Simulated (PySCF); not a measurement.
propene (C$_{3}$H$_{6}$), singlet, at a GFN2-xTB geometry.

PySCF was given this input:
```python
from pyscf import gto, scf, solvent

mol = gto.M(
    atom='''
C     1.279892    0.123522    0.009191
C     0.008252    0.474861    0.009243
H     1.580863   -0.911474   -0.009262
H     2.074598    0.849719    0.027481
H    -0.266597    1.522093    0.028072
C    -1.135740   -0.482434   -0.015379
H    -0.783764   -1.510907   -0.033434
H    -1.764433   -0.339590    0.863349
H    -1.755096   -0.305534   -0.894541
''',
    basis='6-31+g*',
    charge=0,
    spin=0,
    verbose=4,
)

mf = scf.RHF(mol)
mf = mf.PCM()
mf.with_solvent.method = 'IEF-PCM'
mf.with_solvent.eps = 7.4257
mf.with_solvent.r_probe = 0.5
mf.kernel()
```

Question: Predict the total energy from PySCF with HF/6-31+G*, IEF-PCM(tetrahydrofuran).

Answer: -117.0754 Eh

Question: What is the computed nuclear repulsion energy (HF/6-31+G*, IEF-PCM(tetrahydrofuran))?

Answer: 71.2486 Eh

Question: Give the number of basis functions at the level HF/6-31+G*, IEF-PCM(tetrahydrofuran).

Answer: 66

Question: Estimate the dipole moment that HF/6-31+G*, IEF-PCM(tetrahydrofuran) returns for this input.

Answer: 0.46 D

Question: What is the computed HOMO energy (HF/6-31+G*, IEF-PCM(tetrahydrofuran))?

Answer: -9.85 eV

Question: Give the Mulliken (on the basis functions themselves) charges in atom order at the level HF/6-31+G*, IEF-PCM(tetrahydrofuran).

Answer: C1 -0.50, C2 0.08, H3 0.20, H4 0.20, H5 0.21, C6 -0.82, H7 0.20, H8 0.21, H9 0.21
